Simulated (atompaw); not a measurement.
Building the PAW (atompaw) potential for H (Z = 1) (PBE, scalar-relativistic).

H (Z = 1), PAW, made with atompaw 4.2.0.5 (PBE, scalar-relativistic). Core none, reference 1s0.75 (charge +0.25). Waves: 1s (bound): rc 0.90 bohr; 1s channel at -0.15 Ry: rc 0.90 bohr; 2p channel at 0.1 Ry: rc 0.90 bohr; 2p channel at 2.15 Ry: rc 0.85 bohr. Local part: ultrasoft scheme with l = 2 at 0 Ry, radius 0.60 bohr. Core correction: none. Augmentation charge: gaussian compensation charge, radius 0.70 bohr; PAW radius 0.90 bohr; waves and projectors: custom rrkj gramschmidtortho.

All-electron outer shells of the reference configuration (PBE, scalar-relativistic, ld1.x):

```csv
shell,level (eV),outermost node (bohr),outermost maximum (bohr)
1s,-9.49,–,0.98
```

Q: Does this generation succeed?

A: No. atompaw 4.2.0.5 stopped with "atompaw: The overlap operator has at least one negative eigenvalue!": the overlap operator built from these waves and projectors is not positive definite.

The atompaw run behind this lasted 0.09 s of wall time on one thread (processor not recorded).
